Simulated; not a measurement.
Results of a calculation; reference values are marked as such.
Np V, configuration [Rn] 5f2.75 6f0.25 (fractional occupations, a model configuration). Level of theory: Dirac Kohn-Sham, BLYP, spin-unpolarised, spherical densities, point nucleus; open shells fill j = l - 1/2 first (a radial shooting solver on a logarithmic mesh with Libxc functionals).

Unscreened Slater integrals over Kohn-Sham orbitals (cm^-1). Large and small components are both included. Empty in this configuration: 5f7/2.

| integral | value |
|---|---|
| F0(6f5/2,6f5/2) | 49529 |
| F2(6f5/2,6f5/2) | 26906 |
| F4(6f5/2,6f5/2) | 18285 |
| F0(6f5/2,5f5/2) | 63717 |
| F2(6f5/2,5f5/2) | 13056 |
| F4(6f5/2,5f5/2) | 5740.2 |
| G0(6f5/2,5f5/2) | 3819.7 |
| G2(6f5/2,5f5/2) | 4426.0 |
| G4(6f5/2,5f5/2) | 3486.4 |
| F0(6f5/2,6p3/2) | 61323 |
| F2(6f5/2,6p3/2) | 17568 |
| G2(6f5/2,6p3/2) | 4551.9 |
| G4(6f5/2,6p3/2) | 3596.6 |
| F0(6f5/2,6p1/2) | 62153 |
| G2(6f5/2,6p1/2) | 2596.2 |
| F0(6f5/2,5f7/2) | 63588 |
| F2(6f5/2,5f7/2) | 13280 |
| F4(6f5/2,5f7/2) | 5853.9 |
| G2(6f5/2,5f7/2) | 4433.6 |
| G4(6f5/2,5f7/2) | 3510.0 |
| G6(6f5/2,5f7/2) | 2766.6 |
| F0(5f5/2,5f5/2) | 158650 |
| F2(5f5/2,5f5/2) | 79579 |
| F4(5f5/2,5f5/2) | 52034 |
| F0(5f5/2,6p3/2) | 127270 |
| F2(5f5/2,6p3/2) | 57088 |
| G2(5f5/2,6p3/2) | 36805 |
| G4(5f5/2,6p3/2) | 27579 |
| F0(5f5/2,6p1/2) | 138350 |
| G2(5f5/2,6p1/2) | 48833 |
| F0(5f5/2,5f7/2) | 157070 |
| F2(5f5/2,5f7/2) | 78749 |
| F4(5f5/2,5f7/2) | 51470 |
| G2(5f5/2,5f7/2) | 78662 |
| G4(5f5/2,5f7/2) | 51423 |
| G6(5f5/2,5f7/2) | 37748 |
| F0(6p3/2,6p3/2) | 113070 |
| F2(6p3/2,6p3/2) | 62270 |
| F0(6p3/2,6p1/2) | 119330 |
| G2(6p3/2,6p1/2) | 61937 |
| F0(6p3/2,5f7/2) | 126570 |
| F2(6p3/2,5f7/2) | 57467 |
| G2(6p3/2,5f7/2) | 37986 |
| G4(6p3/2,5f7/2) | 28318 |
| F0(6p1/2,6p1/2) | 127370 |
| F0(6p1/2,5f7/2) | 137420 |
| G4(6p1/2,5f7/2) | 36226 |
| F0(5f7/2,5f7/2) | 155530 |
| F2(5f7/2,5f7/2) | 77985 |
| F4(5f7/2,5f7/2) | 50962 |
| F6(5f7/2,5f7/2) | 37403 |

Cost: the run behind this needed 0.3 s (wall time) on one thread (processor not recorded).
